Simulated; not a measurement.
Reactions of AlClH7NSi2, SMILES `[SiH3][N]([SiH3])[AlH][Cl]`.

Isolated molecules relaxed with PBE0-D4/def2-TZVP; ΔE leaves out vibrations. CCSD(T)/CBS is the MP2 limit (def2-TZVPP, def2-QZVPP) plus CCSD(T) − MP2 in def2-TZVPP, frozen cores. This one scheme is used for every species. Functionals use def2-TZVPP. For Ga, Ge outer-core shells are correlated without core-valence functions, which leaves a few kJ/mol of doubt a bond. Scalar relativity is left out up to krypton. One conformer a species, not always the lowest.

```json
{"reaction": "`[SiH3][N]([SiH3])[AlH][Cl]` + `O=C[SiH2][SiH3]` → `O=C[SiH]([SiH3])[SiH3]` + `[SiH3][NH][AlH][Cl]`", "r2SCAN-D4 (eV)": "0.38", "CCSD/CBS(def2) (eV)": "0.47", "PBE-D4 (eV)": "0.25", "B2PLYP (eV)": "0.44"}
{"reaction": "`[SiH3][N]([SiH3])[AlH][Cl]` + `C[O][AlH2]` → `[AlH2][O]C[SiH3]` + `[SiH3][NH][AlH][Cl]`", "r2SCAN-D4 (eV)": "0.73", "CCSD/CBS(def2) (eV)": "0.76", "PBE-D4 (eV)": "0.65", "B2PLYP (eV)": "0.72"}
{"reaction": "`[SiH3][N]([SiH3])[AlH][Cl]` + `[NH2][GaH2]` → `[NH2][AlH][Cl]` + `[SiH3][N]([SiH3])[GaH2]`", "r2SCAN-D4 (eV)": "0.00", "CCSD/CBS(def2) (eV)": "-0.02", "PBE-D4 (eV)": "-0.01", "B2PLYP (eV)": "-0.03"}
{"reaction": "`[SiH3][N]([SiH3])[AlH][Cl]` + `OBCO` → `O[CH2][AlH][Cl]` + `OBN([SiH3])[SiH3]`", "r2SCAN-D4 (eV)": "0.23", "CCSD/CBS(def2) (eV)": "0.26", "PBE-D4 (eV)": "0.17", "B2PLYP (eV)": "0.22"}
{"reaction": "`[SiH3][N]([SiH3])[AlH][Cl]` + `[NH2][Ga]([NH2])[F]` → `[NH2][AlH][N]([SiH3])[SiH3]` + `[NH2][Ga]([F])[Cl]`", "r2SCAN-D4 (eV)": "-0.08", "CCSD/CBS(def2) (eV)": "0.00", "PBE-D4 (eV)": "-0.07", "B2PLYP (eV)": "-0.07"}
{"reaction": "`[SiH3][N]([SiH3])[AlH][Cl]` + HCl → `[SiH3]Cl` + `[SiH3][NH][AlH][Cl]`", "r2SCAN-D4 (eV)": "-0.42", "CCSD/CBS(def2) (eV)": "-0.40", "PBE-D4 (eV)": "-0.41", "B2PLYP (eV)": "-0.46"}
{"reaction": "`[SiH3][N]([SiH3])[AlH][Cl]` + `S[CH2][GeH3]` → `[SiH3]S[CH2][GeH3]` + `[SiH3][NH][AlH][Cl]`", "r2SCAN-D4 (eV)": "-0.04", "CCSD/CBS(def2) (eV)": "0.00", "PBE-D4 (eV)": "-0.08", "B2PLYP (eV)": "-0.03"}
{"reaction": "`[SiH3][N]([SiH3])[AlH][Cl]` + `C=NCO` → `C=NCO[SiH3]` + `[SiH3][NH][AlH][Cl]`", "r2SCAN-D4 (eV)": "-0.38", "CCSD/CBS(def2) (eV)": "-0.37", "PBE-D4 (eV)": "-0.32", "B2PLYP (eV)": "-0.43"}
{"reaction": "`[SiH3][N]([SiH3])[AlH][Cl]` + `[NH2][AlH][Cl]` → `[SiH3][NH][AlH][Cl]` + `[SiH3][NH][AlH][Cl]`", "r2SCAN-D4 (eV)": "0.05", "CCSD/CBS(def2) (eV)": "0.04", "PBE-D4 (eV)": "0.06", "B2PLYP (eV)": "0.01"}
{"reaction": "`[SiH3][N]([SiH3])[AlH][Cl]` + `[OH][Al]([SH])[Cl]` → `[SiH3][O][Al]([SH])[Cl]` + `[SiH3][NH][AlH][Cl]`", "r2SCAN-D4 (eV)": "-0.53", "CCSD/CBS(def2) (eV)": "-0.57", "PBE-D4 (eV)": "-0.45", "B2PLYP (eV)": "-0.62"}
```

(1) Give the CCSD(T)/CBS values in the same order. (Best estimate.)

Largest T1 diagnostic: 0.016, for `O=C[SiH]([SiH3])[SiH3]`.

## Answers

(1) The calculation gave: 0.46, 0.76, -0.02, 0.25, 0.00, -0.37, 0.00, -0.34, 0.06, -0.53 eV.

Wall times of runs on species here (2 to 14 atoms): PBE-D4/def2-TZVPP single point (23 runs), 0.25 to 9.5 s each on 2 to 4 threads, plus one NVIDIA H100 GPU for one of the runs; PBE0-D4/def2-TZVPP single point (23 runs), 0.2 to 9.5 s each on 2 to 4 threads, plus one NVIDIA H100 GPU for one of the runs; MP2/def2-QZVPP single point (20 runs), 4.4 to 56 s each on 2 to 4 threads, plus one NVIDIA H100 GPU for one of the runs; CCSD(T)/def2-QZVPP single point (3 runs), 0.95 to 34 s each on 2 to 4 threads; CCSD(T)/def2-TZVPP single point (23 runs), 0.25 s to 19 min each on 2 to 4 threads, plus one NVIDIA H100 GPU for one of the runs; PBE0-D4/def2-TZVP vibrational analysis (19 runs), 1.5 s to 3.6 min each on 2 to 4 threads, plus one NVIDIA H100 GPU for one of the runs. They ran on various AMD EPYC, Arm Neoverse and Intel Xeon processors (where recorded). Some hosts and some GPUs were shared, and the program was a development build.
